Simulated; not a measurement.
Intended: C2H6Bi, doublet, geometry from GFN2-xTB (such geometries of metal compounds can be far from the true shape) (the spin is typed, not shown lowest) (core potentials on Bi), HF/def2-SVP run with an electronic-structure code.

The program was given this input:
Input:
```yaml
crystal:
  periodic: [false, false, false]
  atoms:
    - {symbol: Bi, position_ang: [0.18951034, -0.01120082, 0.22849228]}
    - {symbol: C, position_ang: [0.43930174, 0.24144710, -2.02292596]}
    - {symbol: H, position_ang: [1.09379276, -0.52558650, -2.41820207]}
    - {symbol: H, position_ang: [0.86211018, 1.21236792, -2.24977673]}
    - {symbol: H, position_ang: [-0.52983395, 0.15832871, -2.49392906]}
    - {symbol: C, position_ang: [-2.07710886, -0.14445632, 0.04802055]}
    - {symbol: H, position_ang: [-2.34362728, -0.98072930, -0.58528282]}
    - {symbol: H, position_ang: [-2.46230744, 0.76550277, -0.39350579]}
    - {symbol: H, position_ang: [-2.52264953, -0.28215982, 1.02526925]}
basis:
  gaussian:
    orbitals: def2-SVP
hamiltonian:
  xc: hf
```

What the program printed (banner, timings and long lists left out):

```
Functional definition: HF
938 factors; integrals over basis functions are off by at most 1.2e-3 eV
mean field evaluation 1: about -7962.2398 eV, gradient 2.8e1 eV
mean field evaluation 2: about -7962.2464 eV, gradient 2.8e1 eV
mean field evaluation 4: about -7964.6626 eV, gradient 2.5e0 eV
mean field evaluation 8: about -7964.6943 eV, gradient 1.2e-1 eV
mean field -7964.69438207 eV, -292.6971198775 hartree, gradient 2.0e-5 eV, S^2 0.750000; 0 other end points of the search recorded, 0 dependent functions left out
reference -7964.69438207 eV, -292.6971198775 hartree; 21, 20 occupied and 63, 64 virtual orbitals, 938 factors
Total energy: -7964.69438207 eV, -292.6971198775 hartree
```

Q: Why isn't this the intended calculation, and what should change?

A: The magnetization block was left out for an open shell. The run ends without an error, but with the result of another method (restricted open-shell): -292.69712 Eh against -292.70045 Eh for the correct input (2.09 kcal/mol). Signs: <S^2> 0.75 in place of 0.77. Mend: spin_polarized with the unpaired electrons.
```diff
   xc: hf
+magnetization: {spin_polarized: true, initial_magnetization: 1}
```
